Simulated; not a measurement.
`[CH3][GeH]([SiH3])[Cl]` + `NBF` → `FBN[SiH3]` + `[CH3][GeH2][Cl]`  (cleavage of the Si–Ge bond)

Gas-phase electronic energies from the program, PBE0-D4/def2-TZVP geometries. CCSD(T)/CBS adds triple-zeta CCSD(T) − MP2 to the extrapolated MP2 energy (def2 sets, frozen cores). This one scheme is used for every species. Functionals use def2-TZVPP. For Ge outer-core shells are correlated without core-valence functions, which leaves a few kJ/mol of doubt a bond. Scalar relativity is left out up to krypton. One conformer a species, not always the lowest.

CCSD(T)/CBS gives -24.7 kJ/mol.

Problem. Another level gave -6.3 kJ/mol. Which?
A. LDA (SPW92)/def2-TZVPP
B. CAM-B3LYP/def2-TZVPP
C. PBE-D4/def2-TZVPP
D. PBE-QIDH/def2-TZVPP

Solution. C. PBE-D4 -6.3, PBE-QIDH -22.6, LDA (SPW92) -10.7, CAM-B3LYP -28.9 kJ/mol.

Largest T1 diagnostic among the species: 0.012.

In def2-TZVPP, CCSD(T) changes the Hartree–Fock value by +17.3 kJ/mol (the triples alone add +2.2 kJ/mol) and MP2 changes it by +13.8 kJ/mol. From PBE to PBE0 (25 % exact exchange), in def2-TZVPP and without D4, ΔE moves by −5.9 kJ/mol.

CCSD(T)/CBS has its own doubt, a few kJ/mol and more with outer-core shells, so smaller differences from it don't rank the levels.

Wall-clock times of runs on species here (6 to 11 atoms): PBE-D4/def2-TZVPP single point (4 runs), 0.45 to 3.2 s each; PBE0-D4/def2-TZVP vibrational analysis (4 runs), 11 s to 3.1 min each. They ran on 2 to 4 threads of Arm Neoverse V1 or Intel Xeon 6975P-C (where recorded). Some hosts were shared with other jobs. The program was a development build.
